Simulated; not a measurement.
Reactions of `[Cl][In]([Cl])[Cl]`.

Isolated molecules relaxed with PBE0-D4/def2-TZVP; ΔE leaves out vibrations. CCSD(T)/CBS is the MP2 limit (def2-TZVPP, def2-QZVPP) plus CCSD(T) − MP2 in def2-TZVPP, frozen cores. This one scheme is used for every species. DFT in def2-TZVPP. Elements past krypton have def2 core potentials. For Ge, In outer-core shells are correlated without core-valence functions, which leaves a few kJ/mol of doubt a bond. Scalar relativity is left out up to krypton. Each species was taken in one conformer, which may not be the lowest.

```csv
reaction,CCSD(T)/CBS(def2) (kJ/mol)
`[Cl][In]([Cl])[Cl]` + `C[B](Cl)[GeH3]` → `[Cl][In]([Cl])[GeH3]` + `CB(Cl)Cl`,-63
`[Cl][In]([Cl])[Cl]` + `CC1BO1` → `[Cl][In]([Cl])[CH]1BO1` + `CCl`,?
`[Cl][In]([Cl])[Cl]` + `O=C=[N][GeH]([Cl])[Cl]` → `O=C=[N][In]([Cl])[Cl]` + `[Cl][GeH]([Cl])[Cl]`,29
`[Cl][In]([Cl])[Cl]` + `[SiH3]N[SiH3]` → `[SiH3][N]([SiH3])[In]([Cl])[Cl]` + HCl,70
`[Cl][In]([Cl])[Cl]` + `COC[SiH2]O` → `C[O][In]([Cl])[Cl]` + `O[SiH2]CCl`,?
`[Cl][In]([Cl])[Cl]` + `CC(=O)OC(C)C` → `CC(C)[O][In]([Cl])[Cl]` + `CC(=O)Cl`,128
```

Task: Fill in the missing values. (Estimate.)

Result: Computed: `[Cl][In]([Cl])[Cl]` + `CC1BO1` → `[Cl][In]([Cl])[CH]1BO1` + `CCl`: +152.7 kJ/mol; `[Cl][In]([Cl])[Cl]` + `COC[SiH2]O` → `C[O][In]([Cl])[Cl]` + `O[SiH2]CCl`: +53.9 kJ/mol.

Largest T1 diagnostic: 0.015, for `O=C=[N][In]([Cl])[Cl]`.

Wall-clock times of runs on species here: PBE0-D4/def2-TZVP vibrational analysis (17 runs), 1.5 s to 2.8 min each. They ran on 2 to 4 threads of various AMD EPYC, Arm Neoverse and Intel Xeon processors (where recorded), plus one NVIDIA H100 GPU for one of the runs. Some shared hosts and GPUs; development build.
